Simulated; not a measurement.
Basis sets compared for [Mo(1,2-C2B9H11)(CO)3]2- (C5H11B9MoO3²⁻). Charge -2, multiplicity 1. Geometry r2SCAN-D4/def2-SVP. The program on 2 threads of AMD EPYC 7R13 on a shared host and a share (18 GiB) of an NVIDIA H100 80GB HBM3; times are rough, and most runs start from earlier orbitals.

Cartesian coordinates in Å:
```
B 0.2762 1.2595 -0.7580
B 2.2159 0.2346 1.1429
B 1.1935 1.6344 0.7405
B 0.6853 0.4831 1.9813
B 1.9366 -1.0002 -0.1311
B 1.1268 -1.1407 1.4414
B 0.7778 -0.3563 -1.3347
B 0.2102 -1.4805 -0.0656
B 1.9783 0.7281 -0.5674
C -0.4358 -0.5201 1.1466
C -0.3985 1.0195 0.7584
C -3.4138 0.0664 -0.0197
C -2.4714 -1.7457 -1.7470
C -2.4163 0.8378 -2.3794
Mo -1.7209 -0.1859 -0.9046
O -4.4284 0.2358 0.5768
O -2.9133 -2.7172 -2.2599
O -2.8238 1.4809 -3.2862
H -1.2208 -0.8430 1.8344
H 0.0150 2.2666 -1.3783
H 3.2593 0.3625 1.7494
H 1.3948 2.7766 1.0893
H 0.4695 0.7791 3.1330
H 2.8151 -1.7851 -0.4309
H -1.1606 1.6648 1.2015
H 1.2804 -1.9882 2.2928
H 0.9854 -0.6547 -2.4943
H -0.1047 -2.6480 -0.1376
H 2.8882 1.2360 -1.1937
```

In the def2 sets Mo takes a core potential; there is no spin–orbit coupling. Single mean-field runs in def2-TZVP are fitted with def2-universal-jkfit. A multiply charged anion in the gas phase is held together partly by the finite basis. At PBE-D4/def2-SVP, PBE-D4/def2-TZVP, PBE0-D4/def2-SVP, PBE0-D4/def2-TZVP the highest occupied level of the charge -2 singlet lies above zero (up to 2.65 eV). The electron is either unbound and held by the finite basis, or the level is raised by self-interaction error. Another isomer (singlet) lies 0.68 eV lower at PBE0-D4/def2-TZVP; other spin states weren't run for this one.

```tsv
level	functions	energy (Eh)	HOMO (eV)	LUMO (eV)	wall time
PBE-D4/def2-SVP	324	-713.7801	2.65	5.76	2.9 s
PBE0-D4/def2-SVP	324	-713.7869	1.65	6.51	2.7 s
```

Task: Estimate the rows for PBE-D4/def2-TZVP (with forces), PBE0-D4/def2-TZVP.

Result: 
| level | functions | energy (Eh) | HOMO (eV) | LUMO (eV) | wall time |
| --- | --- | --- | --- | --- | --- |
| PBE-D4/def2-TZVP (with forces) | 633 | -714.5104 | 2.38 | 5.27 | 4.4 s |
| PBE0-D4/def2-TZVP | 633 | -714.5079 | 1.46 | 5.90 | 3 s |
